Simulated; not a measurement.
Calculated with an electronic-structure code (gas phase, PBE0-D4/def2-TZVP geometries, no zero-point term in ΔE). CBS: MP2 limit from def2 TZ/QZ plus the TZ coupled-cluster correction, frozen cores. DFT in def2-TZVPP. For Mg, Ti outer-core shells are correlated without core-valence functions, which leaves a few kJ/mol of doubt a bond. Scalar relativity is left out up to krypton. One conformer a species, not always the lowest.

Consider the substitution at a C–Mg bond: `[CH3][Mg][Cl]` + `C[O][Ti]([OH])([O]C)[O]C` → `C[O][Ti]([O]C)([O]C)[O]C` + `[MgH][Cl]`.

CCSD(T)/CBS gives +20.0 kcal/mol.

Task: Another level gave +18.6 kcal/mol. Which?
A. MP2/def2-TZVPP
B. B97M-V/def2-TZVPP
C. r2SCANh/def2-TZVPP
D. BHLYP-D4/def2-TZVPP

Result: C. r2SCANh 18.6, MP2/def2-TZVPP 20.2, BHLYP-D4 16.1, B97M-V 13.8 kcal/mol.

Largest T1 diagnostic among the species: 0.022, so the coupled-cluster value is less sure than usual.

Leaving LDA and LC-ωPBE aside and taking each functional with its dispersion term where it has one, the values, not all of them listed here, spread over 4.9 kcal/mol, from B97M-V to PBE-QIDH. LDA lies −1.3 kcal/mol from PBE without D4. The D4 term adds −1.2 kcal/mol with B3LYP and −0.7 kcal/mol with PBE0; it sums over pairs of atoms, weighted by their polarisabilities, and B3LYP, whose exchange is more repulsive, gets the larger term. At CCSD(T), def2-SVP lies −8.5 kcal/mol from the extrapolated value and def2-TZVPP −1.9 kcal/mol.

B3LYP here is the variant with VWN-RPA as its local correlation; programs differ in this.

CCSD(T)/CBS has its own doubt, a few kJ/mol and more with outer-core shells, so smaller differences from it don't rank the levels.

Wall-clock times of runs on species here (3 to 21 atoms): PBE0-D4/def2-TZVPP single point (4 runs), 0.4 to 14 s each on 2 to 5 threads, plus one NVIDIA H100 GPU for 2 of the runs; CCSD(T)/def2-TZVPP single point (4 runs), 0.9 to 55 s each on 2 to 5 threads, plus one NVIDIA H100 GPU for 2 of the runs. They ran on AMD EPYC 7R13 or Arm Neoverse V2 (where recorded). Some hosts and some GPUs were shared, and the program was a development build.
